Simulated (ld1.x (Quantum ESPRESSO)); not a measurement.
Pb: PAW pseudisation with PBE, scalar-relativistic reference atom.

* Element: Pb (Z = 82)
* Generator: ld1.x (Quantum ESPRESSO) 7.5
* Type: PAW
* Functional: PBE
* Relativity: scalar-relativistic
* Frozen core: [Xe] 4f14 5d10
* Valence charge: 4
* Reference configuration: 6s2 6p1.5 (charge +0.5)
* Partial waves: 6s (bound): rcut 1.70, rcutus 1.95 bohr; 6s channel at 1.55 Ry: rcut 1.70, rcutus 1.95 bohr; 6p (bound): rcut 2.20, rcutus 2.50 bohr; 6p channel at 0.05 Ry: rcut 2.20, rcutus 2.50 bohr; 6d channel at 0.45 Ry: rcut 2.15, rcutus 2.70 bohr; 6d channel at 3 Ry: rcut 2.15, rcutus 2.70 bohr
* Local potential: all-electron potential smoothed inside 1.50 bohr (lloc = -1)
* Core correction: Bessel-smoothed model core inside 0.95 bohr
* Augmentation charge: PSQ, inside the norm-conserving radii

All-electron outer shells of the reference configuration (PBE, scalar-relativistic, ld1.x):

```csv
shell,level (eV),outermost node (bohr),outermost maximum (bohr)
5d,-24.81,0.52,1.07
6s,-15.47,1.01,1.95
6p,-6.53,1.18,2.57
```

Question: Does this generation succeed?

Answer: No. ld1.x (Quantum ESPRESSO) 7.5 stopped with "new_paw_hamiltonian: negative rho": the spherical valence density built from the smooth waves and the augmentation charge turned negative at some radius.

Time and hardware: a run of the calculation behind this lasted 0.19 s of wall time on one thread (processor not recorded).
